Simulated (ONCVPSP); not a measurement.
# protactinium (Pa) ONCV: all-electron and pseudo phase curves

ONCVPSP 4.0.1 input, shortened (lines: element, Z, core and valence counts, functional; n l f; lmax; l rc ep ncon nbas qcut; lloc lpopt rc5 dvloc0; l nproj debl; icmod fcfact rcfact), PBE, scalar-relativistic:

```
  Pa 91.00   13    6        4      upf
    1    0    2.00
    2    0    2.00
    2    1    6.00
    3    0    2.00
    3    1    6.00
    3    2   10.00
    4    0    2.00
    4    1    6.00
    4    2   10.00
    4    3   14.00
    5    0    2.00
    5    1    6.00
    5    2   10.00
    5    3    2.00
    6    0    2.00
    6    1    6.00
    6    2    1.00
    7    0    1.75
    7    1    0.25
    3
    0    2.25    0.00    4    8    6.00
    1    2.90    0.00    3    6    4.60
    2    2.85    0.00    4    9    4.00
    3    1.25    0.00    3    8    7.60
    3    5    1.25    0.00
    0    2    1.30
    1    2    1.80
    2    2    0.90
    3    0    1.30
    3    5.00    1.35
```

The phase is arctan(r·R′/R) of the radial function R(r), unwrapped; energies in Ha, scanned from -3 to 5 Ha. A pole is an energy at which the radial function vanishes at the test radius. The pseudo phase is shifted by a multiple of π to meet the all-electron one at the reference energy, and phase errors are pseudo minus all-electron; the curves can meet again beyond the range given. Levels narrower than the energy grid can be missing from the lists of poles. Where the grid stepped over a known ghost or core level, its pole and its step of π were put in at the level’s energy.

Problem. For each channel, where are the poles, and over which energies does the pseudopotential scatter like the atom?

Solution.

```json
{"channel": "s", "radius (bohr)": "2.29", "reference energy (Ha)": "-0.16", "poles, all-electron": "-1.36, 4.13", "poles, pseudo": "-1.36, 3.92", "unbroken range about the reference energy with phases within 0.05 rad": "below 4.7", "phase error 1 Ha above the reference energy (rad)": "-0.003"}
{"channel": "p", "radius (bohr)": "2.94", "reference energy (Ha)": "-0.05", "poles, all-electron": "-0.68, 2.40", "poles, pseudo": "-1.41, -0.68, 2.33", "unbroken range about the reference energy with phases within 0.05 rad": "-1.4 to 3.2", "phase error 1 Ha above the reference energy (rad)": "-0.002"}
{"channel": "d", "radius (bohr)": "2.89", "reference energy (Ha)": "-0.10", "poles, all-electron": "0.57, 3.99", "poles, pseudo": "0.56, 2.28, 4.28", "unbroken range about the reference energy with phases within 0.05 rad": "below 1.7", "phase error 1 Ha above the reference energy (rad)": "-0.000"}
{"channel": "f", "radius (bohr)": "1.27", "reference energy (Ha)": "-0.10", "poles, all-electron": "3.18", "poles, pseudo": "3.72", "unbroken range about the reference energy with phases within 0.05 rad": "below 4.2", "phase error 1 Ha above the reference energy (rad)": "+0.007"}
```

Note: ghosts flagged at negative energy: s at -525.6 eV, p at -38.3 eV; GHOST(+) flagged for d at 62.8 eV. A true bound ghost makes a file unfit for plane-wave use.

Phases in the d channel:

```csv
E (Ha),all-electron,pseudo
-2.98,1.398,1.397
-2.54,1.379,1.378
-2.10,1.352,1.351
-1.66,1.310,1.310
-1.22,1.236,1.236
-0.78,1.052,1.052
-0.34,0.071,0.070
0.10,-1.299,-1.299
0.54,-1.562,-1.562
0.98,-1.706,-1.706
1.42,-1.924,-1.929
1.86,-3.003,-3.272
2.30,-4.315,-4.766
2.74,-4.539,-7.590
3.18,-4.626,-7.731
3.62,-4.678,-7.794
4.06,-4.718,-7.836
4.50,-4.757,-7.872
4.94,-4.804,-7.909
```

Run time: the ONCVPSP run behind this took 4.9 s of wall time on one thread (processor not recorded).
